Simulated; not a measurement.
Results of a calculation; reference values are marked as such.
Th3+, configuration [Rn] 5f(5/2: 1, 7/2: 0) (the NIST ground configuration). Level of theory: Dirac Kohn-Sham, BLYP, spin-unpolarised, spherical densities, finite nucleus; Fermi nuclear charge, rms radius 5.7848 fm (a radial shooting solver on a logarithmic mesh with Libxc functionals).

Normalised radial functions P(r) = r R(r) (large component), r in bohr:

```
   r/bohr * 6p3/2, o 5f5/2 (the largest magnitude, 0.841, reaches the edge; | marks zero, & curves that meet)
 0.001559                             &
 0.002441                             &
  0.00379                             &
 0.005931                             o*
  0.00921                             o *
   0.0143                             o  *
  0.02238                             o   *
  0.03475                             o    *
  0.05439                             |o*
  0.08446                         *   |  o
   0.1322                       *     |      o
   0.2053                             |   *       o
   0.3187                             |        *o
   0.4988                     *    o  |
   0.7745         o        *          |
    1.212  o                          |               *
    1.882         o                   |                          *
    2.946                    o        |            *
    4.574                           o | *
```

6p3/2: eigenvalue -40.550 eV, 4 radial nodes at r = 0.0640, 0.180, 0.416, 0.955 bohr, <r> = 1.94 bohr, 90 % of the charge inside 2.78 bohr. 5f5/2: eigenvalue -22.628 eV, 1 radial node at r = 0.458 bohr, <r> = 1.58 bohr, 90 % of the charge inside 2.55 bohr.

Time and hardware: the calculation behind this took 0.28 s on one thread (processor not recorded).
